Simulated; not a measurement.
Correlation energies from several functionals, in hartree. Species: Cu [Ar] 3d10 4s1; Po+ [Hg] 6p3; Am [Rn] 5f7 7s2; No+ [Rn] 5f14 7s1. Calculated with a radial shooting solver on a logarithmic mesh with Libxc functionals: non-relativistic Kohn-Sham, LDA (Slater exchange, Perdew-Wang correlation), spin-polarised, spherical densities, point nucleus. Every spin shell is full or empty, so the densities are truly spherical. Functionals are evaluated on that one density, not self-consistently.

functional,Cu,Po+,Am,No+
PW92,-2.5436,-8.6983,-10.017,-10.935
VWN5,-2.5558,-8.7338,-10.057,-10.978
PZ,-2.5387,-8.7046,-10.021,-10.949
Wigner,-1.5144,-4.4293,-5.0438,-5.4706
Chachiyo,-2.5035,-8.6037,-9.9057,-10.826
PBEsol,-1.5387,-5.7397,-6.6656,-7.3345
PW91,-1.4557,-5.5028,-6.3951,-7.0480
revTPSS,-1.3660,-5.1677,-6.0174,-6.6317
B95,-1.5985,-6.3716,-7.4564,-8.2480
Tao-Mo,-1.2770,-5.0151,-5.8548,-6.4737

Run times: 4 timed runs behind this took 0.25 to 0.44 s of wall time each, on one thread (processor not recorded).
